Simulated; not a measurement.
Results of a calculation; reference values are marked as such.
Neutral oxygen, 8 electrons, occupied as 1s1.5 2s2 2p4.5 (fractional occupations, a model configuration). Level of theory: non-relativistic Kohn-Sham, LDA (Slater exchange, Perdew-Wang correlation), spin-unpolarised, spherical densities, point nucleus (a radial shooting solver on a logarithmic mesh with Libxc functionals).

Radial electron density D(r) = 4 pi r^2 rho(r):

| r (bohr) | D(r) (e/bohr) |
|---|---|
| 0.01302 | 0.4225 |
| 0.01616 | 0.6190 |
| 0.0199 | 0.8839 |
| 0.0245 | 1.245 |
| 0.03017 | 1.724 |
| 0.03714 | 2.339 |
| 0.04573 | 3.092 |
| 0.05631 | 3.962 |
| 0.06932 | 4.887 |
| 0.08604 | 5.784 |
| 0.1059 | 6.419 |
| 0.1304 | 6.656 |
| 0.1606 | 6.376 |
| 0.1977 | 5.608 |
| 0.2434 | 4.585 |
| 0.2997 | 3.706 |
| 0.369 | 3.363 |
| 0.458 | 3.725 |
| 0.5638 | 4.513 |
| 0.6942 | 5.202 |
| 0.8547 | 5.303 |
| 1.052 | 4.658 |
| 1.296 | 3.492 |
| 1.595 | 2.222 |
| 1.964 | 1.191 |
| 2.438 | 0.5127 |
| 3.001 | 0.1847 |
| 3.695 | 0.05254 |
| 4.55 | 0.01126 |

D(r) has 2 maxima, at r = 0.129, 0.795 bohr, and minima at 0.369 bohr, inside which lie 1.65 electrons.

Timing: the calculation behind this needed 0.04 s of wall time on one thread (processor not recorded).
